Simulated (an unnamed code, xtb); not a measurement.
One start, two levels: isotetrasilane (intended: SMILES [SiH3][SiH]([SiH3])[SiH3]), every atom displaced at random, sigma 0.20 A.

```xyz
14

Si    -2.0652     0.1707     0.0672
Si    -0.1649     0.3746     0.3893
Si     1.0092     1.2312    -1.4922
Si     1.3613    -1.5813     1.1790
H     -3.1216     0.9845    -0.8380
H     -2.2944    -0.9869    -0.8956
H     -3.0108    -0.5490     1.5718
H     -0.0531     1.3162     1.2918
H      0.4091     2.2998    -2.1878
H      1.1137     0.4460    -2.5932
H      2.2906     1.7978    -1.2495
H      2.2399    -0.9334     1.5042
H      0.8830    -1.9649     2.7337
H      1.4032    -2.6053     0.5193
```
Charge 0, spin multiplicity 1.

With GFN2-xTB as run in xtb the first stationary point (minimum) lies 802.9 kJ/mol below the start; the intended bonds are there.

Problem. What does PBE0/def2-TZVP, restricted as run in the unnamed code give from the same start?

Solution. The same connectivity: the first stationary point (minimum) lies 706.9 kJ/mol below the start; the intended bonds are there; point group C3v.
Bond lengths (Å): Si1–Si2 2.341, Si1–H5 1.488, Si1–H6 1.488, Si1–H7 1.488, Si2–Si3 2.341, Si2–Si4 2.341, Si2–H8 1.493, Si3–H9 1.488, Si3–H10 1.488, Si3–H11 1.488, Si4–H12 1.488, Si4–H13 1.488, Si4–H14 1.488; angles (°): Si2–Si1–H5 110.7, Si2–Si1–H6 109.6, Si2–Si1–H7 110.7, H5–Si1–H6 108.6, H5–Si1–H7 108.7, H6–Si1–H7 108.6, Si1–Si2–Si3 110.3, Si1–Si2–Si4 110.3, Si1–Si2–H8 108.7, Si3–Si2–Si4 110.3, Si3–Si2–H8 108.7, Si4–Si2–H8 108.7, Si2–Si3–H9 110.7, Si2–Si3–H10 109.6 (the first ones only).  Bonds are judged by distance (1.2 times the sum of covalent radii, 1.32 for bridging hydrogen, 1.5 where pieces are held stiffly; atoms across a flat four-ring of two O, N, S or halogen bridges, and doubly bridged s-block atoms, are not joined).
